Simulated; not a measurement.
Total energies of C$_{4}$H$_{9}$B (`C=CB(C)C`).

Z-matrix (Å, degrees):
```
C
B 1 1.567
H 1 1.097 2 109.2
H 1 1.097 2 109.2 3 114.0
H 1 1.091 2 116.7 3 -123.0
C 2 1.558 1 122.6 3 122.9
C 2 1.570 1 119.7 3 -57.0
C 6 1.335 2 124.2 1 -0.3
H 6 1.091 2 119.0 1 179.8
H 7 1.098 2 109.9 1 122.2
H 7 1.097 2 109.9 1 -123.0
H 7 1.092 2 115.2 1 -0.3
H 8 1.086 6 121.5 2 0.1
H 8 1.087 6 122.6 2 -179.9
```

Total charge 0; spin multiplicity 1. The structure was optimised at the PBE0-D4/def2-TZVP level. It is one conformer, not always the lowest. Basis def2-TZVPP, the Gaussian-basis code of the program.

RPA on PBE orbitals: Hartree–Fock energy of these orbitals -181.41422 Eh, correlation -1.33265 Eh (frozen core).

```
functional  energy without D4 (Eh)  D4 term (kJ/mol)
   r2SCAN0              -182.61614              -7.3
  PBE-QIDH              -182.48503                 –
```

Question: Give the same for LDA (SPW92), PBE, revPBE, BLYP, r2SCAN, B97M-V, PBE0, B3LYP, r2SCANh, HSE06 (plane-wave form), BHLYP, CAM-B3LYP, LC-ωPBE, ωB97X-V, ωB97M-V, B2PLYP. (Estimate.)

Answer: the program gave:
```
             functional  energy without D4 (Eh)  D4 term (kJ/mol)
            LDA (SPW92)              -180.94899                 –
                    PBE              -182.47609             -24.3
                 revPBE              -182.69157             -80.7
                   BLYP              -182.64470             -53.9
                 r2SCAN              -182.62944              -6.4
                 B97M-V              -182.77032                 –
                   PBE0              -182.51237             -20.5
                  B3LYP              -182.76787             -38.6
                r2SCANh              -182.62376              -6.7
HSE06 (plane-wave form)              -182.50029             -18.9
                  BHLYP              -182.63778             -27.2
              CAM-B3LYP              -182.63710             -20.5
                LC-ωPBE              -182.62174                 –
                ωB97X-V              -182.69773                 –
                ωB97M-V              -182.64290                 –
                 B2PLYP              -182.56983                 –
```

B3LYP takes the VWN-RPA correlation (the form of Gaussian; ORCA's B3LYP/G). HSE06 is the plane-wave form, built on full-range PBE exchange. The double hybrids freeze the cores in their second-order part.

LC-ωPBE has ω = 0.4 bohr⁻¹.

Wall times of runs on this molecule (14 atoms): PBE0-D4/def2-TZVPP single point, 3.1 s; wB97X-V/def2-TZVPP single point, 8.5 s; B97M-V/def2-TZVPP single point, 9.5 s; wB97M-V/def2-TZVPP single point, 13 s; PBE0-D4/def2-TZVP relaxation, 32 s; PBE0-D4/def2-TZVP vibrational analysis, 3.3 min. They ran on 4 threads of Arm Neoverse V2. The hosts were shared, and the program was a development build.
